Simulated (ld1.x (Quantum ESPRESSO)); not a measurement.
Pseudopotential generation for Fr: RRKJ, PBEsol, scalar-relativistic.

* Element: francium
* Generator: ld1.x (Quantum ESPRESSO) 7.5
* Type: norm-conserving RRKJ (Kleinman–Bylander form)
* Functional: PBEsol
* Relativity: scalar-relativistic
* Frozen core: [Xe] 4f14 5d10
* Valence charge: 9
* Reference configuration: 6s2 6p6 6d0 7s0.5 7p0 (charge +0.5)
* Partial waves: 6s (bound): rc 2.50 bohr; 6p (bound): rc 2.40 bohr; 6d (bound, empty): rc 4.20 bohr
* Local potential: all-electron potential smoothed inside 3.55 bohr (lloc = -2)
* Core correction: Bessel-smoothed model core inside 2.35 bohr
* rho0: 0.005

Occupied shells without a wave of their own: 7s. They enter only through the test configuration that unscreens the potential, and ld1.x also counts them in the model core charge.

All-electron outer shells of the reference configuration (PBEsol, scalar-relativistic, ld1.x):

```tsv
shell	level (eV)	outermost node (bohr)	outermost maximum (bohr)
5d	-60.10	0.47	0.90
6s	-31.01	0.88	1.58
6p	-14.70	1.01	1.93
7s	-3.94	2.11	4.30
6d	-1.94	1.28	3.52
7p	-1.93	2.76	6.26
```

Results:

| Item | Value |
| --- | --- |
| Cutoffs needed | 25 Ry and 30 Ry (the cutoffs (Ry, on a coarse ladder) from which the occupation-weighted sum of valence levels, in a spherical-Bessel basis at the reference potential, stays within 10 and 1 mRy of its value at 400 Ry) |
| Ghost test | no extra level below or beside the all-electron valence levels (s, p, d, f tested) (spherical-Bessel basis up to 400 Ry, 20 bohr box) |
| Largest excitation error | -112 meV (all-electron minus pseudo) for 6s1 6p6 6d0 7s1 7p0, out of 7 test configurations |

ld1.x takes every shell without a wave as core, so the model core holds the 7s electrons as well and exchange and correlation see them twice. This cancels in the reference configuration, but the file is broken for other ones, and its errors say nothing about a proper core correction.

Generation and tests took about 1.7 s on one core of a shared server CPU.
